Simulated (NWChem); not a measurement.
```json
[
 {"": "A", "SMILES": "[I][CdH]", "formula": "CdHI", "geometry optimised at": "PBE0/def2-SVP"},
 {"": "B", "SMILES": "[F][Cd][I]", "formula": "CdIF", "geometry optimised at": "PBE0/def2-SVP"},
 {"": "C", "SMILES": "[Br][Cd][I]", "formula": "CdIBr", "geometry optimised at": "PBE0/def2-SVP"},
 {"": "D", "SMILES": "O[Te]F", "formula": "HTeOF", "geometry optimised at": "PBE0/def2-SVP"}
]
```

### Question
Rank by vertical ionisation energy (ΔSCF), lowest first, as NWChem gives it at CAM-B3LYP/def2-SVP; def2 core potentials past Kr. Flexible species stand in one conformer each, which need not be the lowest.

### Answer
D (8.98 eV), A (9.75 eV), C (10.05 eV), B (10.28 eV)
